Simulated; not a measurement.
Exchange energies: the exact (Fock) value of the Kohn-Sham orbitals and density-functional approximations, as 100 (|E| - |E exact|)/|E exact|, negative where the magnitude is too small. Species: Yb [Xe] 4f14 6s2; No+ [Rn] 5f14 7s1; Mo+ [Kr] 4d5; La3+ [Xe]; Ba [Xe] 6s2. Calculated with a radial shooting solver on a logarithmic mesh with Libxc functionals: non-relativistic Kohn-Sham, r2SCAN, spin-polarised, spherical densities, point nucleus; meta-GGA in the generalised Kohn-Sham scheme. Every spin shell is full or empty, so the densities are truly spherical. Functionals are evaluated on that one density, not self-consistently.

| functional | Yb | No+ | Mo+ | La3+ | Ba |
|---|---|---|---|---|---|
| exact (hartree) | -275.890 | -511.714 | -119.755 | -193.744 | -189.075 |
| LDA | -3.81 | -3.37 | -5.23 | -4.64 | -4.66 |
| PBEsol | -1.65 | -1.59 | -2.42 | -2.19 | -2.20 |
| OPTX | +1.98 | +2.21 | +1.03 | +1.34 | +1.32 |
| WC | -0.40 | -0.53 | -0.94 | -0.83 | -0.83 |
| B86b | +0.28 | +0.01 | +0.01 | -0.03 | -0.02 |
| APBE | +0.54 | +0.23 | +0.35 | +0.26 | +0.28 |
| MS2 | -0.41 | -0.65 | -0.52 | -0.63 | -0.62 |
| Tao-Mo | -0.58 | -0.80 | -0.76 | -0.84 | -0.83 |

Time and hardware: 5 timed runs behind this needed 0.3 to 0.56 s of wall time each (median 0.39 s), on one thread (processor not recorded).
